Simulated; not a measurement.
Problem. All-electron atom: the uranium ion U38+ in [Kr] 4d10 4f8 (the NIST ground configuration). Method: Dirac Kohn-Sham, PBE, spin-unpolarised, spherical densities, point nucleus; open shells are shared between the two j in proportion to 2j + 1; computed with a radial shooting solver on a logarithmic mesh with Libxc functionals. Some entries of the table are withheld. Estimate them.

| orbital | occ. | eigenvalue (hartree) | <1/r> (bohr^-1) |
|---|---|---|---|
| 1s1/2 | 2 | -4309.524 | 123.1 |
| 2s1/2 | 2 | -847.1646 | 31.10 |
| 2p1/2 | 2 | -818.6218 | 30.97 |
| 2p3/2 | 4 | -677.7857 | 22.79 |
| 3s1/2 | 2 | (1) | 11.34 |
| 3p1/2 | 2 | -239.0837 | (2) |
| 3p3/2 | 4 | -206.3903 | (3) |
| 3d3/2 | 4 | -186.2424 | 8.969 |
| 3d5/2 | 6 | -179.5991 | 8.534 |
| 4s1/2 | 2 | -98.93387 | (4) |
| 4p1/2 | 2 | -93.14263 | 4.927 |
| 4p3/2 | 4 | -83.84565 | 4.196 |
| 4d3/2 | 4 | -74.72023 | (5) |
| 4d5/2 | 6 | -72.92244 | (6) |
| 4f5/2 | 3.42857 | -61.29550 | 3.693 |
| 4f7/2 | 4.57143 | -60.78165 | 3.639 |

Solution. 
(1) 3s1/2 eigenvalue (hartree): -251.9390
(2) 3p1/2 <1/r> (bohr^-1): 11.23
(3) 3p3/2 <1/r> (bohr^-1): 9.073
(4) 4s1/2 <1/r> (bohr^-1): 5.030
(5) 4d3/2 <1/r> (bohr^-1): 4.048
(6) 4d5/2 <1/r> (bohr^-1): 3.900

The calculation behind this took 0.12 s of wall time on one thread (processor not recorded).
